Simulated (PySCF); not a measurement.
(EtBe-mu-Cl)2

Geometry (Å), atoms numbered from 1 in this order:
```xyz
18

Be   -0.4192   -0.3533    1.3474
C    -0.1301   -1.1261    2.8999
C     1.3388   -1.2285    3.3535
Cl   -2.0540   -0.1300    0.2908
Be   -0.8022    0.4929   -1.0822
C    -1.0280    0.8270   -2.7933
C     0.1595    1.4550   -3.5469
Cl    0.7980    0.4315    0.0364
H    -0.6705   -0.6544    3.7273
H    -0.5240   -2.1485    2.9166
H     1.7771   -0.2423    3.4778
H     1.4119   -1.7530    4.3052
H     1.9353   -1.7703    2.6248
H    -1.8950    1.4573   -3.0109
H    -1.2693   -0.0972   -3.3314
H     1.0506    0.8416   -3.4502
H     0.3883    2.4425   -3.1570
H    -0.0672    1.5557   -4.6078
```

The calculation used GIAO B3LYP/def2-SVP magnetisability, rotational g tensor and spin-rotation constants, non-relativistic, gas phase in PySCF. Geometry: GFN2-xTB.

Question: Give the nuclear spin-rotation constants along the inertial axes (H = +C I·J) beside the isotropic shieldings.

Answer: Rotational constants 2.3907, 0.6803, 0.5405 GHz. A star marks the isotopologue with that one atom substituted, in its own axes.
```
atom  isotope  Caa (kHz)  Cbb (kHz)  Ccc (kHz)  mean (kHz)  σ (ppm)
 Be1      9Be     -0.069     -0.045     -0.024      -0.046     94.2
 Cl4     35Cl      0.565      0.111      0.048       0.241    869.8
 Be5      9Be     -0.069     -0.045     -0.024      -0.046     94.2
 Cl8     35Cl      0.567      0.113      0.043       0.241    872.7
  H9       1H     -0.178     -0.061     -0.025      -0.088     31.5
 H10       1H     -0.223     -0.060     -0.015      -0.100     31.5
 H11       1H     -0.253     -0.054     -0.007      -0.104     30.9
 H12       1H      0.062     -0.078     -0.056      -0.024     30.6
 H13       1H     -0.216     -0.053     -0.016      -0.095     30.9
 H14       1H     -0.172     -0.041     -0.041      -0.085     31.4
 H15       1H     -0.235     -0.076     -0.001      -0.104     31.6
 H16       1H     -0.207     -0.031     -0.035      -0.091     30.8
 H17       1H     -0.259     -0.071      0.008      -0.107     30.9
 H18       1H      0.049     -0.078     -0.053      -0.027     30.6
  C2     13C*      0.284      0.087      0.054       0.142    185.5
  C3     13C*      0.298      0.081      0.069       0.149    179.7
```
For the geometry as given, no vibrational averaging.

The PySCF run behind this (18 atoms in its input) needed 26 s on one thread of Arm Neoverse V1, with a peak memory of 0.75 GiB. The host was shared, so the time is rough.
